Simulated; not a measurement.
Problem. Charge is removed step by step from the 2p down level of the radium ion Ra3+, starting from [He] 2s2 2p(up 3, down 3) 3s2 3p6 3d10 4s2 4p6 4d10 4f14 5s2 5p6 5d10 6s2 6p5. Level of theory: scalar-relativistic Kohn-Sham, LDA (Slater exchange, Perdew-Wang correlation), spin-polarised, spherical densities, finite nucleus; open shells are filled with parallel spins first (spin-orbit coupling, left out, can overturn this in heavy ions); Fermi nuclear charge, rms radius 5.7211 fm (a radial shooting solver on a logarithmic mesh with Libxc functionals). At the starting occupation the eigenvalue is -16155.0 eV. Estimate the energy to remove one whole electron from this level, the eigenvalue at the end, and how far E(n) bends from a straight line.

Solution. Delta-SCF 16263.4 eV; final eigenvalue -16446.4 eV; the deviation from the straight line is -36.423 eV at 0.5 electron removed, the largest on the grid computed. Slater's transition state (half an electron removed) gives 16300.6 eV. Integrating minus the eigenvalue over the occupation (Janak's theorem) gives 16300.6 eV. In this scalar-relativistic scheme the density is built from large components alone, so the theorem holds only approximately. The mean slope of the eigenvalue, de/dn, is 291 eV per electron.

Cost: 9 timed runs behind this needed 0.36 to 0.37 s of wall time each (median 0.36 s), on one thread (processor not recorded).
